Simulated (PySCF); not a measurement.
Geometry:
| atom | x (Å) | y (Å) | z (Å) |
| --- | --- | --- | --- |
| Cu1 | -0.028 | 0.001 | 0.015 |
| N2 | -0.013 | -0.019 | 1.959 |
| C3 | -0.096 | -1.175 | 2.631 |
| C4 | -0.076 | -1.235 | 4.020 |
| C5 | 0.036 | -0.048 | 4.740 |
| C6 | 0.123 | 1.153 | 4.041 |
| C7 | 0.093 | 1.123 | 2.652 |
| H8 | -0.181 | -2.082 | 2.027 |
| H9 | -0.146 | -2.201 | 4.522 |
| H10 | 0.056 | -0.060 | 5.832 |
| H11 | 0.211 | 2.109 | 4.561 |
| H12 | 0.157 | 2.043 | 2.065 |
| C13 | -0.029 | 0.019 | -1.880 |
| C14 | -1.214 | -0.109 | -2.631 |
| C15 | -1.219 | -0.098 | -4.027 |
| C16 | -0.023 | 0.045 | -4.730 |
| C17 | 1.170 | 0.176 | -4.020 |
| C18 | 1.159 | 0.162 | -2.624 |
| H19 | -2.175 | -0.223 | -2.118 |
| H20 | -2.163 | -0.201 | -4.571 |
| H21 | -0.021 | 0.055 | -5.823 |
| H22 | 2.116 | 0.289 | -4.559 |
| H23 | 2.119 | 0.266 | -2.105 |

Geometry: PBE0-D3(BJ)/def2-SVP; GIAO shifts from PySCF 2.14, gas phase, non-relativistic, averaged over equivalent atoms.

At PBE/pcSseg-1 (pcSseg-2 on Cu) (327 basis functions):
```tsv
atoms	δ (ppm)
N2	288.6
C13	157.8
C3/C7	151.0
C14/C18	143.4
C5	140.2
C4/C6	129.7
C15/C17	129.3
C16	128.0
H8/H12	8.63
H10	7.69
H19/H23	7.52
H9/H11	7.32
H20/H22	7.00
H21	7.00
```

Scale: NH3 for ¹⁵N (σ = 265.06 ppm); TMS for ¹³C (σ = 180.03 ppm), ¹H (σ = 31.20 ppm) (reference shieldings calculated alike).

Predict the values at B3LYP/pcSseg-1 (pcSseg-2 on Cu) on the same geometry.

Results:


| atoms | δ at B3LYP/pcSseg-1 (pcSseg-2 on Cu) | change |
| --- | --- | --- |
| N2 | 299.4 | +10.8 |
| C13 | 163.3 | +5.5 |
| C3/C7 | 156.0 | +5.0 |
| C14/C18 | 147.0 | +3.6 |
| C5 | 145.0 | +4.8 |
| C4/C6 | 131.4 | +1.7 |
| C15/C17 | 132.1 | +2.8 |
| C16 | 130.3 | +2.3 |
| H8/H12 | 8.67 | +0.04 |
| H10 | 7.83 | +0.14 |
| H19/H23 | 7.51 | -0.01 |
| H9/H11 | 7.39 | +0.07 |
| H20/H22 | 6.97 | -0.03 |
| H21 | 6.96 | -0.04 |

Chemical shifts δ = σref − σ; ¹⁵N (263.54 ppm) against NH3; TMS for ¹³C (179.24 ppm) and ¹H (31.38 ppm), all at this level.

The largest change is at N2 (nitrogen bonded to 2 C, Cu). Cost: 327 basis functions. The order of the carbon signals changes between the two levels.

Experimental scales use liquid or dissolved standards, which lie at an offset from isolated NH3 (liquid NH3: subtract about 20 ppm). Unscaled 15N shifts of sp2 nitrogen come out 20 to 40 ppm too high even then.

Wall times with 23 atoms in the input: B3LYP/pcSseg-1 Cu:pcSseg-2 NMR shielding, 1.7 min; PBE/pcSseg-1 Cu:pcSseg-2 NMR shielding, 3.7 min. They ran on 2 threads of Intel Xeon Platinum 8259CL. The times give a sense of scale, and aren't a controlled comparison. The hosts were shared with other jobs, which can slow a run.
